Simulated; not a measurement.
All-electron atom: Hf+ in [Xe] 4f14 5d1 6s2. Method: Dirac Kohn-Sham, BLYP, spin-unpolarised, spherical densities, point nucleus; open shells are shared between the two j in proportion to 2j + 1; computed with a radial shooting solver on a logarithmic mesh with Libxc functionals.

X-ray form factor f0, the Fourier transform of the density (f0(0) = 71):

sin(theta)/lambda (1/angstrom),f0 (electrons)
0.05,69.992
0.1,67.427
0.15,64.159
0.2,60.733
0.25,57.325
0.3,53.983
0.4,47.679
0.5,42.144
0.6,37.431
0.8,29.977
1,24.513
1.25,19.893
1.5,17.013
2,13.475

Cost: the run behind this took 0.28 s (wall time) on one thread (processor not recorded).
